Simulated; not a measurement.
Species: Hg2+. Configuration: [Kr] 4d10 4f14 5s1 5p6 5d10 5f1 (not the ground configuration). All-electron calculation, scalar-relativistic Kohn-Sham, BLYP, spin-polarised, spherical densities, finite nucleus; open shells are filled with parallel spins first (spin-orbit coupling, left out, can overturn this in heavy ions); Fermi nuclear charge, rms radius 5.4648 fm. Program: a radial shooting solver on a logarithmic mesh with Libxc functionals.

Normalised radial functions P(r) = r R(r), r in bohr:

| r | 5p down | 5d up |
|---|---|---|
| 0.0006298 | 0.0012 | 0.0000 |
| 0.001026 | 0.0027 | 0.0000 |
| 0.001671 | 0.0060 | 0.0000 |
| 0.002701 | 0.0133 | 0.0001 |
| 0.0044 | 0.0291 | 0.0005 |
| 0.007168 | 0.0618 | 0.0018 |
| 0.01168 | 0.1234 | 0.0065 |
| 0.01887 | 0.2162 | 0.0215 |
| 0.03074 | 0.3024 | 0.0649 |
| 0.05008 | 0.2384 | 0.1629 |
| 0.08159 | -0.1212 | 0.2959 |
| 0.1319 | -0.4335 | 0.2739 |
| 0.2148 | 0.0697 | -0.1375 |
| 0.3499 | 0.6296 | -0.4768 |
| 0.57 | -0.3483 | 0.0818 |
| 0.9212 | -1.1671 | 0.8665 |
| 1.501 | -0.6029 | 0.8182 |
| 2.445 | -0.0861 | 0.3146 |
| 3.983 | -0.0023 | 0.0433 |
| 6.436 | 0.0000 | 0.0013 |
| 10.48 | 0.0000 | 0.0000 |
| 17.08 | 0.0000 | 0.0000 |

5p down: eigenvalue -96.137 eV, 3 radial nodes at r = 0.0716, 0.207, 0.504 bohr, <r> = 1.03 bohr, 90 % of the charge inside 1.48 bohr. 5d up: eigenvalue -37.968 eV, 2 radial nodes at r = 0.189, 0.546 bohr, <r> = 1.37 bohr, 90 % of the charge inside 2.06 bohr.

Cost: the calculation behind this took 0.31 s on one thread (processor not recorded).
